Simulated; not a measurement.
Results of a calculation; reference values are marked as such.
Question: The mean radii <r> (bohr) of the occupied orbitals of an atom or ion are listed with their occupations. Level of theory: non-relativistic Kohn-Sham, PBE, spin-polarised, spherical densities, point nucleus (a radial shooting solver on a logarithmic mesh with Libxc functionals).

orbital  occ.      <r>
1s up       1  0.01575
1s down     1  0.01575
2s up       1  0.06580
2s down     1  0.06580
2p up       3  0.05545
2p down     3  0.05545
3s up       1   0.1633
3s down     1   0.1633
3p up       3   0.1547
3p down     3   0.1547
3d up       5   0.1338
3d down     5   0.1338
4s up       1   0.3458
4s down     1   0.3457
4p up       3   0.3444
4p down     3   0.3444
4d up       5   0.3390
4d down     5   0.3389
4f up       7   0.3225
4f down     7   0.3225
5s up       1   0.7065
5s down     1   0.7049
5p up       3   0.7340
5p down     3   0.7322
5d up       5   0.8086
5d down     5   0.8067
6s up       1    1.596
6s down     1    1.621
6p up       3    1.804
6p down     3    1.840
5f up       7    1.148
5f down     1    1.180
7s up       1    4.245

Name the element and its charge. Open shells, if any, are filled with parallel spins first.

Answer: Z = 96, curium, charge +1: Cm+ in [Rn] 5f8 7s1. The 1s radius gives Z: for a bare nucleus <r> = 1.5/Z, 0.01562 bohr for Z = 96, and screening makes it slightly larger (0.01575 here). The occupations add up to 95, and the charge is Z minus that.

Cost: the calculation behind this took 0.21 s (wall time) on one thread (processor not recorded).
